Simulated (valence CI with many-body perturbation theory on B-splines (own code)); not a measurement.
**Ds LX in brief**

Calculated by relativistic CI+MBPT: five valence electrons over a frozen Dirac-Fock core [Kr] 4d10, radial functions for each j: 7 s, 7 p, 7 d, 7 f, 4 g, 2 h, with the one-electron correlation potential Σ1 (screened to all orders), the two-electron term Σ2, the three-electron term Σ3, Breit, model QED; selected single and double excitations, second order for the rest (own B-spline code, finite nucleus).

No measured spectrum was set against this ion. As an estimate, large intervals hold to a few tenths of a per cent, small ones and those within an open d or f shell to about a per cent. Among the levels kept, up to 460 cm⁻¹ of a level comes from second order outside the variational space, and about a tenth of that is noise between levels of different J, which matters for small intervals. Only levels of the ground parity were solved; by the run's estimate the other parity begins above the list, which can be wrong where configurations are misplaced. The start configuration was taken from a lighter ion of the sequence.

Levels are named by their leading jj configuration (3d3/2^4 stands for four electrons in 3d with j = 3/2), which in mixed levels can hold well under half, so a name can repeat and another be missing.

Rates and lifetimes use the calculated energies. Strong lines usually hold to 10 to 20 %, long lifetimes can be off by a factor of two.

**Question.** What is the ground level?

**Answer.** (4f5/2^5) J=5/2, composition 34 % 4f5 4G° + 23 % 4f5 2F° + 13 % 4f5 6H°, g = 0.781.

**Question.** Name the longest-lived excited levels whose lifetime is computed, and their main decay.

**Answer.** (4f5/2^4 4f7/2) J=11/2 at 346780 cm⁻¹ lives 35.1 ms, mostly by M1 to (4f5/2^4 4f7/2) J=9/2. The lifetime of (4f5/2^4 4f7/2) J=15/2 is too uncertain to give, and may be longer. The lifetime of (4f5/2^3 4f7/2^2) J=21/2 is too uncertain to give, and may be longer.

**Question.** What is the ionisation energy?

**Answer.** 3710.6 eV.

**Question.** How well does LS coupling describe the low levels?

**Answer.** Among the lowest 20 levels the leading LS term, summed over configurations, holds 30 % on average. For single configurations the figures are 30 % in LS and 96 % in jj coupling. Terms mix most in the J = 9/2 level at 400530 cm⁻¹, where the leading one holds 19 %.

The calculation behind this took 7.6 min on one thread of Arm Neoverse V1. The host was shared with other jobs.
